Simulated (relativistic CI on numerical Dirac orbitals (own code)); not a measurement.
Slater and spin-orbit integrals, At69+

Method of calculation: Dirac-Coulomb-Breit CI, KLI orbitals optimised for each configuration, model QED, unscaled Slater integrals (own radial code, finite nucleus).

Slater integrals F^k, G^k are unscaled and averaged over j, outside the closed core [Ne]; ζ comes from projecting the Hamiltonian with its Breit term on Σ l·s of the shell.

- 3s2.3p4: F^2(3p,3p) = 630540, ζ(3p) = 3.7273e+06 cm⁻¹; <r>(3p) = 0.1534, <r^2>(3p) = 0.02736 (bohr units).
- 3s2.3p3.3d: F^2(3p,3p) = 630260, ζ(3p) = 3.7256e+06, F^2(3p,3d) = 639060, G^1(3p,3d) = 663030, G^3(3p,3d) = 447310, ζ(3d) = 489320 cm⁻¹; <r>(3p) = 0.1535, <r^2>(3p) = 0.02739, <r>(3d) = 0.1371, <r^2>(3d) = 0.02169 (bohr units).
- 3s.3p5: G^1(3s,3p) = 809320, ζ(3p) = 3.7273e+06 cm⁻¹; <r>(3s) = 0.1545, <r^2>(3s) = 0.02737, <r>(3p) = 0.1534, <r^2>(3p) = 0.02738 (bohr units).

Averages of the first 10 configurations, taken without configuration mixing, which lowers the lowest level and can move excited configurations by several eV; other configurations of the list can lie among them:

```csv
Configuration,Parity,States,Average energy above the lowest level (eV)
3s2.3p4,even,15,472.5
3s2.3p3.3d,odd,200,1084.5
3s.3p5,odd,12,1188.1
3p6,even,1,1931.7
3s.3p4.3d,even,300,1788.0
3s.3p3.3d2,odd,1800,2398.5
3p5.3d,odd,60,2519.4
3s2.3p2.3d.4p,odd,900,5015.1
3s2.3p3.4s,odd,40,4121.9
3s.3p3.3d.4s,odd,800,5426.3
```

The run behind this took 1.5 s (wall time) on one thread of Intel Xeon 6975P-C (Granite Rapids). The host was shared, so the time is rough.
